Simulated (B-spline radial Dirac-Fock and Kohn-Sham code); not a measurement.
Method: Dirac-Fock (average of configuration) total-energy differences with a finite nucleus, the Breit interaction including its frequency dependence, and self-energy and vacuum-polarisation corrections. Computed with a B-spline atomic structure program. Free neutral atoms.

**Question.** Order these X-ray lines by photon energy, lowest first.
A. Bk Lγ4
B. Np Lγ6
C. Fr Lγ3
D. Rn Lγ1
E. Md Lγ2
F. Pa Lγ1

**Answer.** D (16765.1 eV), C (17799.0 eV), F (19561.4 eV), B (21487.8 eV), A (25016.0 eV), E (26571.0 eV).
